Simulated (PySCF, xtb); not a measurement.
Al(Cl)(Me)(SiH3) (CH₆AlClSi), SMILES [Al]([Cl])([CH3])[SiH3].

GFN2-xTB (xtb) at its own geometry gives an orbital gap of 3.61 eV and a dipole moment of 1.45 D.

Coordinates come from a r2SCAN-D4/def2-SVP optimisation.

What does PySCF with B3LYP/def2-TZVP give? (An estimate is asked for; the answer gives what the named calculation found.)

gap 5.57 eV (levels -7.38 and -1.81 eV), dipole 1.81 D.
